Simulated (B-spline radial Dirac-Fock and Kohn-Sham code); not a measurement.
Muonic X-ray lines of ⁴⁰Ar

Nucleus: ⁴⁰Ar, Gaussian distribution, rms radius 3.4274 fm (measured, Angeli and Marinova 2013).

The run's input, task.json:

```json
{"items": [{
  "Z": 18,
  "q": 0,
  "cfg": [[1, 0, 2], [2, 0, 2], [2, 1, 6], [3, 0, 2], [3, 1, 6]],
  "A": 40,
  "rrms": 3.4274,
  "do": "muonic",
  "nuclei": [[40, 39.962383, 3.4274, "measured", "gauss"]]
}]}
```

Command: `python xray2_run.py task.json out`

Calculated with an atomic code on a B-spline grid, using the Dirac equation of a negative muon with reduced mass in the field of a spherical finite nucleus, with the Uehling potential to all orders; nuclear polarisation, deformation, hyperfine structure, self-energy, higher-order vacuum polarisation, relativistic recoil and electron screening are left out.

```csv
transition,energy (keV),"point nucleus, no QED (keV)"
2p3/2 → 1s1/2,644.3,685.4
2p1/2 → 1s1/2,643.3,684.4
3p3/2 → 1s1/2,771.1,811.7
3d5/2 → 2p3/2,127.0,126.4
3d3/2 → 2p1/2,127.8,127.3
4f7/2 → 3d5/2,44.31,44.22
4f5/2 → 3d3/2,44.39,44.29
5g9/2 → 4f7/2,20.48,20.46
6h11/2 → 5g9/2,11.12,11.11
```

The 2p fine-structure splitting is 0.9762 keV, and 2s lies 5.725 keV above 2p1/2.
